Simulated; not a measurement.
Sn4+, 46 electrons, occupied as [Kr] 4d10.

Calculated with a radial shooting solver on a logarithmic mesh with Libxc functionals: Dirac Kohn-Sham, BLYP, spin-unpolarised, spherical densities, point nucleus.

Energy parts (eV):
| part | energy |
|---|---|
| total | -168063.066 |
| kinetic | 176979.817 |
| electron-nucleus | -405986.796 |
| Hartree | 65426.785 |
| exchange-correlation | -4482.872 |

Orbitals (lengths in bohr, moments of r in powers of bohr; <r^-3> diverges for s and p1/2):
| orbital | occ. | eigenvalue (eV) | <r^-3> | <1/r> |
|---|---|---|---|---|
| 1s1/2 | 2 | -29042.93 | - | 53.09 |
| 2s1/2 | 2 | -4419.320 | - | 12.31 |
| 2p1/2 | 2 | -4131.187 | - | 12.29 |
| 2p3/2 | 4 | -3900.417 | 4303 | 11.45 |
| 3s1/2 | 2 | -886.9419 | - | 4.351 |
| 3p1/2 | 2 | -769.8914 | - | 4.259 |
| 3p3/2 | 4 | -727.7593 | 800.7 | 4.052 |
| 3d3/2 | 4 | -520.7715 | 125.8 | 3.899 |
| 3d5/2 | 6 | -512.0732 | 117.4 | 3.845 |
| 4s1/2 | 2 | -176.0269 | - | 1.709 |
| 4p1/2 | 2 | -137.0525 | - | 1.594 |
| 4p3/2 | 4 | -129.4223 | 145.0 | 1.527 |
| 4d3/2 | 4 | -68.1539 | 16.02 | 1.250 |
| 4d5/2 | 6 | -67.0732 | 14.80 | 1.233 |
| 5s1/2 | 0 | -46.7259 | - | 0.6358 |
| 5p1/2 | 0 | -37.5108 | - | 0.5599 |
| 5p3/2 | 0 | -36.4883 | 19.67 | 0.5440 |

The highest occupied level is 4d5/2 at -67.073 eV. The density falls to 0.001 e/bohr^3 at r = 2.78 bohr.

The calculation behind this needed 0.18 s (wall time) on one thread (processor not recorded).
